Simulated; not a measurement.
The gradient vanishes at this geometry of Li(Me) (point group C3v).

```xyz
5

Li    -1.2878    -0.7535    -1.0722
C      0.0983     0.0575     0.0819
H      0.6818    -0.6889     0.6345
H     -0.3197     0.7330     0.8382
H      0.8273     0.6518    -0.4825
```
Charge 0, spin multiplicity 1.

Q: A frequency calculation with frozen-core MP2/def2-TZVP, restricted follows. What does it show?

A: Minimum. Harmonic wavenumbers (cm⁻¹): 454, 455, 639, 1122, 1468, 1468 (the lowest ones). No other multiplicity that converged ends lower. Frozen core orbitals: 1, fewer than the noble-gas cores hold.
